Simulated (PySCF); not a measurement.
## Checking a proposed structure

A compound C5H8N2O gives the data below (simulated from a calculation) and was assigned the structure `COc1cncn1C`.

¹³C{¹H} NMR (computed): δ 147.2 (C), 134.8 (CH), 119.3 (CH), 72.5 (CH2), 58.0 (CH3).

¹H NMR (300 MHz, computed): δ 8.57 (br s, 1H), 7.30 (m, 1H), 7.12 (m, 1H), 4.71 (s, 2H), 3.25 (s, 3H).

All values are calculated (PySCF 2.14): GFN2-xTB geometry, GIAO PBE0/pcSseg-1 shieldings. Gas phase, no relativistic terms, averaged over atoms made equivalent by symmetry, fast rotation or ring inversion, one computed conformer.

δ = σ(ref) − σ, references computed at the same level: ¹H (31.72 ppm) and ¹³C (186.93 ppm) vs TMS.

Question: Compare with the shifts computed for the proposed structure, pairing carbons in order of shift.

Answer: Atom-mapped SMILES (the numbers label the heavy atoms): `[CH3:1][O:2][c:3]1[cH:4][n:5][cH:6][n:7]1[CH3:8]`; H(Xn) means a hydrogen on atom n.

| atom | computed for proposal | given list | difference |
| --- | --- | --- | --- |
| C3 | 154.8 | 147.2 | +7.6 |
| C6 | 133.0 | 134.8 | -1.8 |
| C4 | 108.2 | 119.3 | -11.1 |
| C1 | 58.1 | 72.5 | -14.4 |
| C8 | 30.1 | 58.0 | -27.9 |

The rms difference is 15.3 ppm and the largest -27.9 ppm at C8 (methyl carbon bonded to N). The carbon types in order of shift don't match either: C, CH, CH, CH3, CH3 for the proposal against C, CH, CH, CH2, CH3 in the data. The proposal doesn't fit.

Question: Which isomer fits?

Answer: `C1(COC)=CNC=N1`.

- Carbon types of the structure: 1 × C, 2 × CH, 1 × CH2, 1 × CH3, leaving 1 H on heteroatoms.
- δC 134.8: aromatic CH between two ring heteroatoms.
- δC 119.3: aromatic CH next to a ring nitrogen.
- δC 72.5: sp3 CH2 bonded to O, on an aromatic ring; pulled downfield by the heteroatom.
- δH 8.57: hydrogen on a pyrrole-type ring nitrogen; exchangeable, gas-phase position.

Other isomers checked: COc1ccn(C)n1 (rms 17.3 ppm); CCOc1ncc[nH]1 (rms 19.8 ppm).

The shifts were computed for this structure.

OH/NH shifts are gas-phase values; hydrogen bonding in solution moves them, usually downfield. Shifts are as computed. Against solution values, carbons near 30 ppm lie about +3 ppm off and those near 130 ppm about +5 ppm (rms about the fit 2.1 ppm; single classes can miss by 10 ppm). Of 1328 compounds with measured shifts, 309 miss one by over three times the rms of a fit or turn the order of signals round; such compounds aren't used in these exercises. Signals without a measured value on file couldn't be tested in this way; 1H shifts scatter by 0.2 ppm about their fit, and single ones miss by 0.5 ppm. No couplings were computed; multiplicities are counted from neighbouring protons, with m where these are inequivalent, close in shift, in a saturated or five-membered ring or joined by F or P, and br s for small geminal =CH2 splittings.

Cost: 4 timed runs behind this (PBE0/pcSseg-1 NMR shielding; inputs of 16 atoms) needed 22 to 74 s of wall time each, on one thread of various Arm Neoverse and Intel Xeon processors (where recorded). Some hosts were shared with other jobs, which can slow a run.
